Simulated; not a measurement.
Reactions of BGaH$_{5}$N (`B[NH][GaH2]`).

Calculated with an electronic-structure code (gas phase, PBE0-D4/def2-TZVP geometries, no zero-point term in ΔE). CCSD(T)/CBS is the MP2 limit (def2-TZVPP, def2-QZVPP) plus CCSD(T) − MP2 in def2-TZVPP, frozen cores. This one scheme is used for every species. For Ga outer-core shells are correlated without core-valence functions, which leaves a few kJ/mol of doubt a bond. Scalar relativity is left out up to krypton. One conformer a species, not always the lowest.

Problem. Order these by ΔE at CCSD(T)/CBS, lowest first. (Best estimate.)
A. `B[NH][GaH2]` + CH₃OH → `O[CH2][GaH2]` + `BN`
B. `B[NH][GaH2]` + `BNCC=C` → `BN(B)CC=C` + `[NH2][GaH2]`
C. `B[NH][GaH2]` + silanol → `[SiH3][O][GaH2]` + `BN`
D. `B[NH][GaH2]` + `C[SiH2]Cl` → `BC[SiH2]Cl` + `[NH2][GaH2]`
E. `B[NH][GaH2]` + H₂O → `[OH][GaH2]` + `BN`
F. `B[NH][GaH2]` + `C=C(C)O` → `C/C(O)=[CH]/[GaH2]` + `BN`
G. `B[NH][GaH2]` + `C=C[SiH2]N` → `BN[SiH2]C=C` + `[NH2][GaH2]`

Solution. C (-9.9 kcal/mol), E (-5.5 kcal/mol), G (-2.5 kcal/mol), F (+5.7 kcal/mol), B (+7.8 kcal/mol), A (+18.1 kcal/mol), D (+27.9 kcal/mol).

Largest T1 diagnostic: 0.015, for `[OH][GaH2]`.

Wall times of runs on species here (3 to 15 atoms): PBE0-D4/def2-TZVPP single point (17 runs), 0.2 to 6.5 s each; PBE0-D4/def2-TZVP vibrational analysis (16 runs), 0.8 s to 5.3 min each. They ran on 2 to 4 threads of various AMD EPYC, Arm Neoverse and Intel Xeon processors (where recorded). Some hosts were shared, so the times are rough. The program was a development build.
